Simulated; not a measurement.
The protactinium anion Pa- inside a hard spherical wall (all orbitals vanish at R), configuration held at [Rn] 5f2 6d2 7s2 and not refilled when levels cross. All-electron calculation, scalar-relativistic Kohn-Sham, PBEsol, spin-unpolarised, spherical densities, finite nucleus; Fermi nuclear charge, rms radius 5.6995 fm. Program: a radial shooting solver on a logarithmic mesh with Libxc functionals. Eigenvalues in eV, with the zero of energy where the potential of the charges vanishes at infinity; a dash marks a level that is unbound or too diffuse for the functional's potential to be trusted. A positive occupied level is held by the wall or, in an anion where self-interaction has pushed it up, behind a barrier. The pressure on the wall is -dE/dV.

R (bohr)  E (hartree)  kinetic (hartree)    e(6p)   e(7s)  e(7p, empty)   e(6d)   e(5f)  e(7d, empty)  pressure (GPa)
20        -27183.9110          31783.957  -17.783  -0.225         1.739   1.780   2.217         2.458         0.00217
15        -27183.9084          31783.954  -17.410   0.039         2.152   2.094   2.585         3.702         0.00945
10        -27183.8902          31784.029  -16.384   0.766         3.384   2.969   3.597         7.062           0.259
4         -27182.0588          31790.976   -2.618  23.110        36.422  19.126  18.702        59.181             314
3.5       -27180.4671          31797.049    3.523  37.822        55.876  27.724  25.585        84.703             872
3         -27176.8975          31810.095   14.846  66.523        91.662  43.841  37.314        129.19            2780
2.5       -27168.0001          31840.609   38.621  126.79        163.08  77.476  58.578        213.60           10500
2         -27142.2221          31924.269   99.288  268.40        324.06  158.61  102.41        394.36           51500
1.5       -27047.5956          32208.743   298.88  669.24        762.17  395.59  217.20        860.77          378000

Timing: 9 timed runs behind this needed 0.13 to 0.27 s of wall time each (median 0.14 s), on one thread (processor not recorded).
